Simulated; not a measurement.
cis-V(OEt)2(malonaldehydate)2 (C10H16O6V). Charge 0, multiplicity 2. Geometry PBE-D4/def2-SVP; atoms count from 1.

Cartesian coordinates in Å:
```
C -1.800 -2.036 -1.264
C -0.833 -3.113 -0.785
C 1.828 -1.032 1.014
C 2.831 -2.168 0.851
C -2.488 2.186 0.063
C -2.747 1.541 1.297
C -2.034 0.422 1.741
C 1.348 2.431 -1.986
C 1.657 3.213 -0.865
C 1.284 2.810 0.434
O -1.212 -0.771 -1.412
O 1.233 -0.723 -0.222
O -1.595 1.884 -0.778
O -1.059 -0.165 1.152
O 0.702 1.324 -1.962
O 0.618 1.769 0.736
V -0.166 0.356 -0.552
H -2.659 -1.945 -0.555
H -2.236 -2.315 -2.253
H -1.346 -4.097 -0.773
H 0.047 -3.184 -1.455
H -0.471 -2.894 0.238
H 2.330 -0.120 1.420
H 1.036 -1.297 1.756
H 3.322 -2.398 1.819
H 2.329 -3.088 0.488
H 3.615 -1.894 0.117
H -3.140 3.056 -0.198
H -3.563 1.921 1.927
H -2.338 -0.035 2.711
H 1.686 2.762 -2.992
H 2.223 4.144 -1.001
H 1.599 3.455 1.289
```

Single mean-field runs in def2-TZVP are fitted with def2-universal-jkfit. Another isomer (doublet) lies 2.22 eV lower at PBE0-D4/def2-TZVP; other spin states weren't run for this one.

(1) Estimate the Mulliken populations of the heavy atoms from the PBE0/def2-TZVP orbitals of the program.

(2) Where does the spin sit?

(3) And the Mayer bond orders between heavy atoms (over 0.3)?

Results:

(1) 
```json
{"atom": "C1", "charge (e)": "-0.03", "spin (α − β)": "0.00", "d electrons": "–"}
{"atom": "C2", "charge (e)": "-0.35", "spin (α − β)": "0.00", "d electrons": "–"}
{"atom": "C3", "charge (e)": "-0.03", "spin (α − β)": "0.01", "d electrons": "–"}
{"atom": "C4", "charge (e)": "-0.35", "spin (α − β)": "0.00", "d electrons": "–"}
{"atom": "C5", "charge (e)": "0.18", "spin (α − β)": "0.01", "d electrons": "–"}
{"atom": "C6", "charge (e)": "-0.26", "spin (α − β)": "0.00", "d electrons": "–"}
{"atom": "C7", "charge (e)": "0.18", "spin (α − β)": "0.01", "d electrons": "–"}
{"atom": "C8", "charge (e)": "0.19", "spin (α − β)": "0.02", "d electrons": "–"}
{"atom": "C9", "charge (e)": "-0.27", "spin (α − β)": "0.00", "d electrons": "–"}
{"atom": "C10", "charge (e)": "0.19", "spin (α − β)": "0.02", "d electrons": "–"}
{"atom": "O11", "charge (e)": "-0.39", "spin (α − β)": "-0.06", "d electrons": "–"}
{"atom": "O12", "charge (e)": "-0.41", "spin (α − β)": "-0.01", "d electrons": "–"}
{"atom": "O13", "charge (e)": "-0.32", "spin (α − β)": "0.00", "d electrons": "–"}
{"atom": "O14", "charge (e)": "-0.35", "spin (α − β)": "-0.02", "d electrons": "–"}
{"atom": "O15", "charge (e)": "-0.33", "spin (α − β)": "-0.04", "d electrons": "–"}
{"atom": "O16", "charge (e)": "-0.31", "spin (α − β)": "-0.02", "d electrons": "–"}
{"atom": "V17", "charge (e)": "0.78", "spin (α − β)": "1.10", "d electrons": "3.16"}
```
Mulliken values depend strongly on the basis.

(2) Summed by element: C 0.06, O -0.15, V 1.10, H -0.02, of 1 unpaired in all. Largest on single atoms: V17 1.10, O11 -0.06, O15 -0.04.

(3) O11–V17 1.15 (1.76 Å); O12–V17 1.12 (1.80 Å); O13–V17 0.52 (2.10 Å); O14–V17 0.62 (1.99 Å); O15–V17 0.70 (1.92 Å); O16–V17 0.53 (2.07 Å); C1–C2 1.02 (1.52 Å); C1–O11 0.97 (1.40 Å); C3–C4 1.01 (1.52 Å); C3–O12 0.96 (1.41 Å); C5–C6 1.32 (1.42 Å); C5–O13 1.58 (1.26 Å); C6–C7 1.43 (1.40 Å); C7–O14 1.45 (1.28 Å); C8–C9 1.42 (1.40 Å); C8–O15 1.42 (1.28 Å); C9–C10 1.35 (1.41 Å); C10–O16 1.54 (1.27 Å).
